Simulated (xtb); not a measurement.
Intended: C6H12N (SMILES C[C]=NC(C)(C)C), doublet, geometry from GFN2-xTB, atoms displaced at random by about 0.06 Å a coordinate, GFN2-xTB (xtb).

xtb was given this input:
```
$ xtb mol.xyz --gfn 2 --chrg 0 --uhf 1 --opt --cycles 2 --json

# file mol.xyz
19

C      2.97998975     0.21360705     0.17992027
C      1.55608115     0.58340297    -0.01339833
N      0.65464094    -0.45572120     0.10184099
C     -0.77429001    -0.14804074     0.04786440
C     -1.28730529    -0.84496349     1.24795904
C     -1.35824156    -0.74974678    -1.27473364
C     -1.27471144     1.38931363    -0.07755159
H      3.35836241     0.75840124    -0.76232528
H      3.24937669    -0.83735615    -0.01599269
H      3.39785988     0.85043414     0.93166768
H     -1.08877591    -1.80693474     1.25948997
H     -2.41880348    -0.70729088     1.31560923
H     -1.03268060    -0.38766691     2.22860180
H     -2.38340144    -0.77478112    -1.29352250
H     -0.97532282    -0.44946735    -2.08224499
H     -1.02140257    -1.94348829    -1.09828999
H     -0.75963275     1.90432990     0.81150302
H     -0.79511895     1.74987079    -0.93516235
H     -2.33920930     1.47228699    -0.08845570
```

Output, abridged:

```
     3   7 N    3.310 --     2 C    2.197     4 C    0.980
     4   6 C    3.977 --     5 C    0.988     6 C    0.982     7 C    0.981
                             3 N    0.980
     5   6 C    3.995 --     4 C    0.988    13 H    0.986    11 H    0.985
                            12 H    0.984
     6   6 C    3.995 --    15 H    0.987    16 H    0.986    14 H    0.985
                             4 C    0.982
     7   6 C    3.995 --    17 H    0.986    18 H    0.985    19 H    0.985
                             4 C    0.981
     8   1 H    0.997 --     1 C    0.967
     9   1 H    0.997 --     1 C    0.962
    10   1 H    0.997 --     1 C    0.965
    11   1 H    0.998 --     5 C    0.985
    12   1 H    0.998 --     5 C    0.984
    13   1 H    0.999 --     5 C    0.986
    14   1 H    0.998 --     6 C    0.985
    15   1 H    0.998 --     6 C    0.987
    16   1 H    0.998 --     6 C    0.986
    17   1 H    0.998 --     7 C    0.986
    18   1 H    0.998 --     7 C    0.985
    19   1 H    0.998 --     7 C    0.985
 ---------------------------------------------------------------------------

Topologies differ in total number of bonds
Writing topology from bond orders to xtbtopo.mol

molecular dipole:
                 x           y           z       tot (Debye)
 q only:       -0.157       0.034      -0.020
   full:       -0.071       0.063      -0.021       0.246
molecular quadrupole (traceless):
                xx          xy          yy          xz          yz          zz
 q only:        2.319       0.861      -1.100       0.025       0.025      -1.219
  q+dip:        3.672       0.979      -1.918       0.029       0.082      -1.754
   full:        3.246       0.707      -2.295       0.017       0.158      -0.951

optimized geometry written to: xtbopt.xyz

           -------------------------------------------------
          | TOTAL ENERGY              -21.801876196518 Eh   |
          | GRADIENT NORM               0.070084228897 Eh/α |
          | HOMO-LUMO GAP               1.989970213485 eV   |
           -------------------------------------------------

normal termination of xtb
```

Task: Diagnose this run.

Result: --cycles 2 stops the optimiser early. The run doesn't converge: `*** FAILED TO CONVERGE GEOMETRY OPTIMIZATION IN 2 ITERATIONS ***`. Mend: leave the default.
```diff
-$ xtb mol.xyz --gfn 2 --chrg 0 --uhf 1 --opt --cycles 2 --json
+$ xtb mol.xyz --gfn 2 --chrg 0 --uhf 1 --opt --json
```
The mended run converges to -21.80408 Eh.
